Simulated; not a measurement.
In4+, configuration [Kr] 4d9. All-electron calculation, Dirac Kohn-Sham, PBE, spin-unpolarised, spherical densities, finite nucleus; open shells fill j = l - 1/2 first; Fermi nuclear charge, rms radius 4.6156 fm. Program: a radial shooting solver on a logarithmic mesh with Libxc functionals.

Normalised radial functions P(r) = r R(r) (large component), r in bohr:

| r | 3d3/2 |
|---|---|
| 0.001179 | 0.0000 |
| 0.001802 | 0.0000 |
| 0.002731 | 0.0001 |
| 0.004173 | 0.0004 |
| 0.006377 | 0.0011 |
| 0.009744 | 0.0033 |
| 0.01489 | 0.0103 |
| 0.02275 | 0.0309 |
| 0.03477 | 0.0885 |
| 0.05312 | 0.2337 |
| 0.08118 | 0.5455 |
| 0.124 | 1.0651 |
| 0.188 | 1.6128 |
| 0.2873 | 1.7636 |
| 0.4391 | 1.2257 |
| 0.6709 | 0.4621 |
| 1.025 | 0.0750 |
| 1.567 | 0.0037 |
| 2.394 | 0.0000 |
| 3.658 | 0.0000 |
| 5.589 | 0.0000 |

3d3/2: eigenvalue -486.12 eV, 0 radial nodes, <r> = 0.322 bohr, 90 % of the charge inside 0.509 bohr.

The run behind this took 0.12 s (wall time) on one thread of Arm Neoverse V1. The host was shared with other jobs, which can slow a run.
